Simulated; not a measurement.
Hs2+, 106 electrons, occupied as [Rn] 5f14 6d5 7s1.

Calculated with a radial shooting solver on a logarithmic mesh with Libxc functionals: scalar-relativistic Kohn-Sham, r2SCAN, spin-unpolarised, spherical densities, finite nucleus; meta-GGA in the generalised Kohn-Sham scheme; Fermi nuclear charge, rms radius 5.97 fm (estimated from 0.836 A^(1/3) + 0.57 fm).

Energy parts (eV):
total: -1157284.79
kinetic: 1486481.51
electron-nucleus: -3041760.91
Hartree: 415285.52
exchange-correlation: -17290.91

Orbitals (lengths in bohr, moments of r in powers of bohr):
| orbital | occ. | eigenvalue (eV) | <r^4> |
|---|---|---|---|
| 1s | 2 | -174320.9 | 7.846e-08 |
| 2s | 2 | -34915.40 | 9.792e-06 |
| 2p | 6 | -26902.84 | 0.00001108 |
| 3s | 2 | -9289.424 | 0.0003462 |
| 3p | 6 | -7134.176 | 0.0004874 |
| 3d | 10 | -5717.593 | 0.0003899 |
| 4s | 2 | -2616.035 | 0.006515 |
| 4p | 6 | -1916.066 | 0.01015 |
| 4d | 10 | -1373.975 | 0.01239 |
| 4f | 14 | -856.0242 | 0.01165 |
| 5s | 2 | -664.0464 | 0.09920 |
| 5p | 6 | -435.6732 | 0.1756 |
| 5d | 10 | -241.8260 | 0.3124 |
| 6s | 2 | -125.8487 | 1.972 |
| 6p | 6 | -67.6763 | 5.098 |
| 5f | 14 | -63.2753 | 1.002 |
| 7s | 1 | -23.7491 | 69.04 |
| 6d | 5 | -23.1252 | 27.06 |

The highest occupied level is 6d at -23.125 eV. The electron density at the nucleus is 2.819e+07 e/bohr^3 (large components only). The density falls to 0.001 e/bohr^3 at r = 3.98 bohr. Summed over all electrons, <r^2> = 61.51 bohr^2, which gives a Langevin (diamagnetic) susceptibility term of -48.7 x 10^-6 cm^3/mol.

The run behind this took 0.18 s of wall time on one thread (processor not recorded).
